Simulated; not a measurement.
Geometry (Å), basis def2-TZVPD:
```xyz
3

Cd     0.00000     0.00000     0.00000
F      0.00000     0.00000    -1.98322
F      0.00000     0.00000     1.98322
```

Output of a run of the program:

```
Functional definition: LC-wPBE
integrals: 0.04 GiB planned
763 factors; their error is unknown
integrals: 0.07 GiB planned
190 factors; integrals over basis functions are off by at most 7.0e-5 eV
mean field: 0.44 GiB planned
mean field evaluation 1: about -9962.4942 eV, gradient 8.7e1 eV
mean field evaluation 2: about -9897.3569 eV, gradient 1.7e2 eV
mean field evaluation 4: about -9985.5789 eV, gradient 4.7e0 eV
mean field evaluation 8: about -9985.7753 eV, gradient 1.9e-1 eV
mean field evaluation 16: about -9985.7731 eV, gradient 1.5e-4 eV
mean field evaluation 32: about -9986.4853 eV, gradient 5.1e0 eV
mean field evaluation 64: about -9985.7731 eV, gradient 1.1e-5 eV
mean field -9986.57263969 eV, -366.9997753667 hartree, gradient 4.5e-6 eV, S^2 0.761543; 7 other end points of the search recorded, 0 dependent functions left out
the calculation of the forces begins
reference -9986.57263970 eV, -366.9997753671 hartree; 19, 18 occupied and 101, 102 virtual orbitals, 763 factors
Total energy: -9986.57263970 eV, -366.9997753671 hartree
Atom 0 at     0.000000     0.000000     0.000000 Å, force    -0.000000    -0.000000     0.000000 eV/Å
Atom 1 at    -0.000000    -0.000000    -1.983218 Å, force     0.000000     0.000000     0.556759 eV/Å
Atom 2 at     0.000000     0.000000     1.983218 Å, force     0.000000     0.000000    -0.556759 eV/Å
Dipole moment:    -0.000000    -0.000000     0.000000 e Å
```

Question: Write an input that produces this run.

Answer: Several could match; the one computed here: 
Input:
```yaml
crystal:
  periodic: [false, false, false]
  atoms:
    - {symbol: Cd, position_ang: [0.00000000, 0.00000000, 0.00000000]}
    - {symbol: F, position_ang: [-0.00000000, -0.00000000, -1.98321814]}
    - {symbol: F, position_ang: [0.00000000, 0.00000000, 1.98321814]}
basis:
  gaussian:
    orbitals: def2-TZVPD
hamiltonian:
  xc: {name: LC-wPBE}
total_charge: 1
magnetization: {spin_polarized: true, initial_magnetization: 1}
output: {forces: true}
```
